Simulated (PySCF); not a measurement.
**Ionisation energy of Cm⁷⁵⁺ by level of theory**

Cm⁷⁵⁺ [Ar] 3d3 [3d3/2^3, M_J = 3/2] → Cm⁷⁶⁺ [Ar] 3d2 [3d3/2^2, M_J = 2], as a difference of total energies. Calculation: PySCF 2.14, in an even-tempered Gaussian basis (15 s from 29 bohr⁻², ratio 2.8; 13 p from 38 bohr⁻², ratio 2.8; 8 d from 38 bohr⁻², ratio 2.8; 3 f from 120 bohr⁻², ratio 3); the two-component X2C-1e Hamiltonian. Correlated levels: [Ne] frozen; the 72 highest virtual spinors dropped. "Screened" scales the spin-orbit matrix elements by Boettger's factors to mimic the two-electron term; Breit and QED terms are absent.

| method | ionisation energy (eV) |
| --- | --- |
| GHF (spin-free) | 9692.4 |
| GMP2 (spin-free) | 9692.2 |
| GHF (screened spin-orbit) | 9824.0 |
| GMP2 (screened spin-orbit) | 9824.9 |

Breit and QED terms and the two-electron picture change are absent.

The spin-free rows relax to the high-spin LS determinant and lack the spin-orbit shift.

The labels give the starting determinants; with spin-orbit coupling the two ends relaxed to ⟨J²⟩ = 3.75, ⟨L²⟩ = 7.54, ⟨S²⟩ = 2.17 and ⟨J²⟩ = 6.00, ⟨L²⟩ = 10.13, ⟨S²⟩ = 1.65.

For comparison: 9820 ± 100 eV (theoretical estimate listed by NIST; NIST Atomic Spectra Database, ionization energies).
